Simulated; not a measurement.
Reactions of Cl₂F₂Ge, SMILES `[F][Ge]([F])([Cl])[Cl]`.

Calculated with an electronic-structure code (gas phase, PBE0-D4/def2-TZVP geometries, no zero-point term in ΔE). CBS: MP2 limit from def2 TZ/QZ plus the TZ coupled-cluster correction, frozen cores. For Ge outer-core shells are correlated without core-valence functions, which leaves a few kJ/mol of doubt a bond. Scalar relativity is left out up to krypton. Each species was taken in one conformer, which may not be the lowest. Close contacts that the SMILES don't draw, and that count in the energies: Al···F 2.14 Å in `FC[BH][AlH2]`.

Task: Order these by ΔE at CCSD(T)/CBS, lowest first. (Best estimate.)
A. `[F][Ge]([F])([Cl])[Cl]` + `SC1=N[SiH2]1` → `[F][Ge]([SH])([Cl])[Cl]` + `FC1=N[SiH2]1`
B. `[F][Ge]([F])([Cl])[Cl]` + `OC[BH][AlH2]` → `[OH][Ge]([F])([Cl])[Cl]` + `FC[BH][AlH2]`
C. `[F][Ge]([F])([Cl])[Cl]` + `N#CB(F)F` → `N#[C][Ge]([F])([F])[Cl]` + `FB(F)Cl`

Result: B (-10.1 kJ/mol), C (+20.6 kJ/mol), A (+51.4 kJ/mol).

Largest T1 diagnostic: 0.016, for `SC1=N[SiH2]1`.

Wall times of runs on species here: PBE0-D4/def2-TZVP vibrational analysis (10 runs), 17 s to 2.5 min each. They ran on 2 to 4 threads of various AMD EPYC, Arm Neoverse and Intel Xeon processors (where recorded). Some shared hosts; development build.
